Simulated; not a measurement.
Harmonic frequencies (cm⁻¹) at PBE0-D4/def2-TZVP from the program: 130, 261, 535, 566, 777, 3867.

Each molecule was computed in one conformer, which needn't be the lowest.

Q: Which molecule is it?
A. `[OH][In][F]`•
B. `Cl[Si](Cl)Cl`•
C. `[NH2][Al][F]`•
D. `[O][InH][F]`•

A: A.

Wall times of runs on species here: PBE0-D4/def2-TZVP vibrational analysis (4 runs), 35 s to 1.8 min each. They ran on 2 threads of AMD EPYC 7R13 (where recorded). Some shared hosts; development build.
